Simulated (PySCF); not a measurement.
Does the answer move with the share of exact exchange?

BGeH₆NO.
SMILES: `B([O][GeH3])N`

Torsions of this conformer, `[NH2:1][BH:2][O:3][GeH3:4]`: N1–B2–O3–Ge4 0°, H–N1–B2–O3 0°, H–N1–B2–O3 180°.

PySCF, pcSseg-2 basis, density fitting, gas phase, PBE0-D3(BJ)/def2-SVP geometry. One functional is left out:

```tsv
functional	exact exchange (%)	HOMO energy (eV)	LUMO energy (eV)	dipole moment (D)
B97-D	0	-6.47	-0.61	2.316
BLYP	0	-6.36	-0.64	2.332
BP86	0	-6.59	-0.75	2.336
LDA	0	-6.66	-0.97	2.421
OPBE	0	-6.42	-0.47	2.329
PBE	0	-6.48	-0.73	2.340
B97-2	21	-7.62	0.11	2.355
PBE0	25	-7.90	0.09	2.377
mPW1PW91	25	-7.93	0.10	2.377
BHandHLYP	50	-9.25	0.80	2.396
```

Predict the row of B3LYP (20 % exact exchange) by straight lines through the other rows, and check it.

| property | line | computed | computed − line | B97-2 (21 %), for comparison |
| --- | --- | --- | --- | --- |
| HOMO energy (eV) | -7.61 | -7.66 | -0.05 | -7.62 |
| LUMO energy (eV) | -0.06 | -0.16 | -0.10 | 0.11 |
| dipole moment (D) | 2.366 | 2.369 | +0.003 | 2.355 |

Which of these properties follows the share of exact exchange most closely, and which least?

Most closely the HOMO energy, least the dipole moment; the correlations over the tabulated rows are HOMO energy -0.996, LUMO energy 0.969, dipole moment 0.530. The HOMO energy moves by -0.554 eV for every 10 %. Functionals with the same share still differ in their other parts: at 0 % BLYP and LDA differ by 0.30 eV in it.

Time and hardware: 11 timed runs behind this (inputs of 10 atoms) needed 21 to 68 s of wall time each (median 29 s), on one thread of Arm Neoverse V2 or Intel Xeon at 2.5 GHz. For example: BHandHLYP/pcSseg-2 NMR shielding, 21 s; B3LYP/pcSseg-2 NMR shielding, 22 s; BP86/pcSseg-2 NMR shielding, 30 s; B97-2/pcSseg-2 NMR shielding, 68 s. Each time covers all that its run computed. The hosts were shared with other jobs, which can slow a run.
